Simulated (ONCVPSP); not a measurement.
# PBEsol ONCV dataset for gold (Au), fully relativistic all-electron reference.

The input file (ONCVPSP 4.0.1):

```
# ATOM AND REFERENCE CONFIGURATION
# atsym  z   nc   nv     iexc    psfile
  Au 79.00   12    2  -116133      upf
#
#   n    l    f
    1    0    2.00
    2    0    2.00
    2    1    6.00
    3    0    2.00
    3    1    6.00
    3    2   10.00
    4    0    2.00
    4    1    6.00
    4    2   10.00
    4    3   14.00
    5    0    2.00
    5    1    6.00
    5    2   10.00
    6    0    1.00
#
# PSEUDOPOTENTIAL AND OPTIMIZATION
# lmax
    3
#
#   l,   rc,      ep,       ncon, nbas, qcut
    0    2.20    0.00    3    8    3.90
    1    1.95    0.03    5    9    4.80
    2    1.45    0.00    4    8    7.90
    3    1.95    0.04    4    9    5.30
#
# LOCAL POTENTIAL
# lloc, lpopt,  rc(5),   dvloc0
    4    5    0.90   -1.00
#
# VANDERBILT-KLEINMAN-BYLANDER PROJECTORs
# l, nproj, debl
    0    2    3.70
    1    2    2.30
    2    2    0.90
    3    2    2.20
#
# MODEL CORE CHARGE
# icmod, fcfact, rcfact
    3    1.75    1.20
#
# LOG DERIVATIVE ANALYSIS
# epsh1, epsh2, depsh
   -2.00    5.00    0.02
#
# OUTPUT GRID
# rlmax, drl
    6.00    0.01
#
# TEST CONFIGURATIONS
# ncnf
    4
# nvcnf
#   n    l    f
    2
    5    2   10.00
    6    0    0.00
#
    2
    5    2    9.00
    6    0    0.00
#
    2
    5    2    8.00
    6    0    0.00
#
    2
    5    2    9.00
    6    0    2.00
#
```

Command:

```bash
oncvpspr.x < Au.dat > Au.out
```

Output (shortened: citation, most of the input echo, consistency checks and plot data are left out):

```
ONCVPSP  (Optimized Norm-Conservinng Vanderbilt PSeudopotential)
relativistic version 4.0.1

#   n    l    f        energy (Ha)
    1    0    2.00    -2.9630307D+03
    2    0    2.00    -5.2237843D+02
    2    1    6.00    -4.3346716D+02    -5.0089852D+02
    3    0    2.00    -1.2327357D+02
    3    1    6.00    -9.8748212D+01    -1.1362693D+02
    3    2   10.00    -7.9549921D+01    -8.2748077D+01
    4    0    2.00    -2.6742331D+01
    4    1    6.00    -1.9060098D+01    -2.2631645D+01
    4    2   10.00    -1.1674515D+01    -1.2339534D+01
    4    3   14.00    -2.9133802D+00    -3.0534728D+00
    5    0    2.00    -3.9753844D+00
    5    1    6.00    -2.0340826D+00    -2.6421524D+00
    5    2   10.00    -2.3279144D-01    -2.8901057D-01
    6    0    1.00    -2.1382403D-01

Reference configufation results
  iterations    25
  all-electron total energy (Ha)   -1.90428133D+04

Begin loop to  construct optimized pseudo wave functions
and semi-local pseudopoentials for all angular momenta

   Wellstate for l =  0  n =  8 kap= -1
     eigenvalue =   3.4862
     asymptotic potential =   3.9862
     half-point radius =  3.4279

Calculating optimized projector #   1

 for l=   0

    Fraction of norm inside rc  0.294789
    Optimizing pswf for qcut=   3.90 a_B^-1,  ecut=   7.60 Ha
    Residual kinetic energy error=  1.06D-05 Ha
 ERROR pspot:  first pseudo wave function has node,          program will stop
 ERROR pspot: try changing psp parameters for this l
```

The run stopped because the optimised pseudo-wave of the first projector has a node, so the radial equation cannot be inverted for a potential.

The run took about 0.49 s on one core of a shared server CPU.
